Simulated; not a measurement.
He+, configuration 1s0.75 2p0.25 (fractional occupations, a model configuration).

Calculated with a radial shooting solver on a logarithmic mesh with Libxc functionals: Dirac Kohn-Sham, B86b exchange with PBE correlation, spin-unpolarised, spherical densities, point nucleus; open shells fill j = l - 1/2 first.

Energy parts (eV):
total: -43.118
kinetic: 42.840
electron-nucleus: -86.899
Hartree: 11.719
exchange-correlation: -10.779

Orbitals (lengths in bohr, moments of r in powers of bohr):
[
 {"orbital": "1s1/2", "occ.": "0.75", "eigenvalue (eV)": "-43.3866", "<r>": "0.7590", "small-component weight": "5.31e-05"},
 {"orbital": "2s1/2", "occ.": "0", "eigenvalue (eV)": "-7.6304", "<r>": "3.518", "small-component weight": "9.05e-06"},
 {"orbital": "2p1/2", "occ.": "0.25", "eigenvalue (eV)": "-6.7333", "<r>": "3.203", "small-component weight": "8.39e-06"},
 {"orbital": "2p3/2", "occ.": "0", "eigenvalue (eV)": "-6.7329", "<r>": "3.203", "small-component weight": "8.39e-06"}
]

The highest occupied level is 2p1/2 at -6.733 eV. The configuration is held as typed, so some empty levels lie below it. The density falls to 0.001 e/bohr^3 at r = 2.54 bohr. Summed over all electrons, <r^2> = 3.691 bohr^2, which gives a Langevin (diamagnetic) susceptibility term of -2.92 x 10^-6 cm^3/mol.

Timing: the calculation behind this took 0.05 s (wall time) on one thread (processor not recorded).
